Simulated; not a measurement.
# One reagent, a row of partners

Four-centre ligand exchange: Si₄H₁₀ ([SiH3][SiH]([SiH3])[SiH3]) meets different reagents, and the same bond of it breaks. Each row is one chosen step, not always the lowest open to these reactants.

Gas-phase electronic energies, without zero-point energy, by CCSD(T) at an estimated basis limit (MP2 extrapolated from triple and quadruple zeta, plus CCSD(T) − MP2 in triple zeta); the program, def2-TZVPP and QZVPP, frozen cores, core potentials past krypton, on PBE0-D4/def2-TZVP structures. Extrapolation: Hartree–Fock as exp(−7.88 √X), correlation as X^−2.97. All energies, in eV, count from the separated reactants, without counterpoise correction; the start and end structures are the complexes reached by relaxing down from the saddle, and deeper ones may exist. Brackets give SMILES, or, where every atom is bracketed, only which atoms are joined. Steps whose reference was doubtful or whose search ended elsewhere are left out.

| reactants | products | broken | formed | start structure | saddle | end structure | saddle by PBE-D4/TZ |
| --- | --- | --- | --- | --- | --- | --- | --- |
| Si₄H₁₀ ([SiH3][SiH]([SiH3])[SiH3]) + CH₆OSi ([CH3][O][SiH3]) | Si₅H₁₂ ([SiH3][Si]([SiH3])([SiH3])[SiH3]) + CH₄O ([CH3][OH]) | H–Si, O–Si | H–O, Si–Si | -0.182 | 1.989 | 0.472 | 1.486 |
| Si₄H₁₀ ([SiH3][SiH]([SiH3])[SiH3]) + SiH₃I ([SiH3][I]) | Si₅H₁₂ ([SiH3][Si]([SiH3])([SiH3])[SiH3]) + HI | H–Si, I–Si | H–I, Si–Si | -0.153 | ? | 0.558 | 1.466 |
| Si₄H₁₀ ([SiH3][SiH]([SiH3])[SiH3]) + SiH₃Cl ([SiH3][Cl]) | Si₅H₁₂ ([SiH3][Si]([SiH3])([SiH3])[SiH3]) + HCl | Cl–Si, H–Si | Cl–H, Si–Si | -0.120 | 2.269 | 0.661 | 1.755 |

Question: What is the height of the saddle for Si₄H₁₀ ([SiH3][SiH]([SiH3])[SiH3]) + SiH₃I ([SiH3][I])? (Judge from chemistry; the value comes from the calculation.)

Answer: The calculation gives: 1.866 eV relative to the separated reactants, the lowest of the series; above its start structure the barrier is 1.866 − (-0.153) ≈ 2.019 eV.

Question: How do the PBE-D4 saddles lie against the coupled-cluster estimate?

Answer: All lower, by 0.400 to 0.514 eV.

No T1 diagnostic of these runs exceeds 0.015. The filled d shells of I are correlated in sets not built for that, so values that involve them are less sure.

For scale, one of the runs: CCSD(T)/def2-TZVPP, 496 basis functions, launched by `dft run in.yaml --threads 4 --pin off --events-out ev --progress --plain --max-ram 46080MiB --backend cuda --devices 0, --max-vram 37GiB`. The run took 35 s on 4 CPU threads of an AMD EPYC 7R13 and a share of one NVIDIA H100 (shared host), with 1.3 GiB of host memory at its peak.
